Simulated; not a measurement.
Two isomers of C3H8BNSi: A = `BC[SiH2]N=C=C`, B = `BC1=NC([SiH3])C1`.

Computed with an electronic-structure code on PBE0-D4/def2-TZVP structures; ΔE is electronic, products minus reactants. CCSD(T)/CBS is the MP2 limit (def2-TZVPP, def2-QZVPP) plus CCSD(T) − MP2 in def2-TZVPP, frozen cores. DFT in def2-TZVPP. B3LYP here is the variant with VWN-RPA as its local correlation; programs differ in this. One conformer a species, not always the lowest.

Problem. Which is lower in electronic energy at CCSD(T)/CBS, and by how much? (Estimate.)

Solution. The calculation gave: A, by 141.4 kJ/mol.

Problem. Give E(B) − E(A) in kJ/mol with B3LYP, HF/def2-TZVPP, CCSD/def2-TZVPP, B2PLYP, B3LYP-D4, MP2/def2-TZVPP, PBE0-D4. (Best estimate.)

Solution. The calculation gave: B3LYP 167.5, HF/def2-TZVPP 170.3, CCSD/def2-TZVPP 142.0, B2PLYP 160.6, B3LYP-D4 164.0, MP2/def2-TZVPP 145.9, PBE0-D4 143.3. None reverses the order clearly.

Largest T1 diagnostic: 0.013.

In def2-TZVPP, CCSD(T) changes the Hartree–Fock value by −31.3 kJ/mol (the triples alone add −3.0 kJ/mol) and MP2 changes it by −24.4 kJ/mol. The D4 term adds −3.5 kJ/mol with B3LYP and −1.7 kJ/mol with PBE0; it sums over pairs of atoms, weighted by their polarisabilities, and B3LYP, whose exchange is more repulsive, gets the larger term.

Wall-clock times of runs on species here (14 atoms): PBE0-D4/def2-TZVPP single point (2 runs), 4.4 to 4.8 s each; B3LYP-D4/def2-TZVPP single point (2 runs), 7.5 to 8.5 s each; PBE0-D4/def2-TZVP relaxation (2 runs), 70 s to 1.7 min each; CCSD(T)/def2-TZVPP single point (2 runs), 19 to 21 min each. They ran on 4 threads of Arm Neoverse V1. The hosts were shared, so the times are rough. The program was a development build.
